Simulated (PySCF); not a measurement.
Match the calculated data to a structure.

All candidates are C6H10P3 (charge -1).

* Rotational structure: rotational constants A, B, C: 1.708, 0.752, 0.589 GHz [GFN2-xTB]
* 13C NMR: chemical shifts (computed TMS as zero) by class: 216.3 (1 C), 199.0 (1 C), 43.6 (1 C), 35.5 (2 C), 26.2 (1 C) ppm [GIAO PBE0/pcSseg-1]
* 1H NMR: chemical shifts (computed TMS as zero) by class: 3.53 (1 H), 3.28 (3 H), 1.53 (6 H) ppm [GIAO PBE0/pcSseg-1]
* NMR, other nuclei: isotropic shieldings of nuclei other than C and H, by class: 43 (1 P), 65 (1 P), 77 (1 P) ppm [GIAO PBE0/pcSseg-1]

Gas-phase values; electronic properties from PySCF, density fitting. Levels stand in brackets. Isolated species at its GFN2-xTB geometry (one conformer only). No diffuse functions stand in pcSseg-1, which bears on an anion's orbital energies. NMR values are class means; diastereotopic atoms form classes of their own.

Question: Which candidate is it?
A. `Cc1ppc(C(C)C)[p-]1`
B. `CC(C)(C)c1ppc[p-]1`
C. `CCc1ppc(CC)[p-]1`

Answer: A. It is `Cc1ppc(C(C)C)[p-]1`. Numbering: `[CH3:1][c:2]1[p:3][p:4][c:5]([CH:6]([CH3:7])[CH3:8])[p-:9]1`. 6 carbons fall into 5 classes; from least to most shielded: substituted aromatic carbon [C5] (216.3 ppm), substituted aromatic carbon [C2] (199.0 ppm), benzylic-type carbon [C6] (43.6 ppm), methyl carbon [C7/C8] (35.5 ppm, 2 C), benzylic-type carbon [C1] (26.2 ppm). Hydrogen classes from least to most shielded: 1 H on a benzylic-type carbon, C6 (3.53 ppm), 3 H on a benzylic-type carbon, C1 (3.28 ppm), 6 H on 2 methyl carbons, C7/C8 (1.53 ppm, a mean of values up to 0.7 ppm apart in this geometry). The other shieldings belong to: 43 ppm, phosphorus bonded to C and P [P4]; 65 ppm, phosphorus bonded to C and P [P3]; 77 ppm, phosphorus bonded to 2 C [P9]. By its constants the optimised geometry is an asymmetric top.

The others, at the same levels:
- `CCc1ppc(CC)[p-]1` fails: it has 3 carbon classes against 5; its computed 13C shifts are 211.3 (2 C), 36.0 (2 C), 30.6 (2 C) ppm, 1H shifts are 3.43 (4 H), 1.32 (6 H) ppm and rotational constant A is 1.613 GHz (against 1.708 GHz).
- `CC(C)(C)c1ppc[p-]1` fails: it has 4 carbon classes against 5; its computed 13C shifts are 218.6 (1 C), 177.1 (1 C), 41.4 (3 C), 40.6 (1 C) ppm, 1H shifts are 9.35 (1 H), 1.74 (9 H) ppm and rotational constant A is 1.814 GHz (against 1.708 GHz).

Each candidate is one conformer, not necessarily the lowest. Dipoles, sizes and rotational constants follow the conformer. The torsions of the flexible species, by atom-mapped SMILES:
- `[CH3:1][c:2]1[p:3][p:4][c:5]([CH:6]([CH3:7])[CH3:8])[p-:9]1`: P4–C5–C6–C7 -117°
- `[CH3:1][CH2:2][c:3]1[p:4][p:5][c:6]([CH2:7][CH3:8])[p-:9]1`: C1–C2–C3–P4 -93°, P5–C6–C7–C8 93°
- `[CH3:1][C:2]([CH3:3])([CH3:4])[c:5]1[p:6][p:7][cH:8][p-:9]1`: C1–C2–C5–P6 0°

Time and hardware: 3 timed runs behind this (PBE0/pcSseg-1 NMR shielding; inputs of 19 atoms) took 40 s to 2.4 min of wall time each, on one thread (processor not recorded).
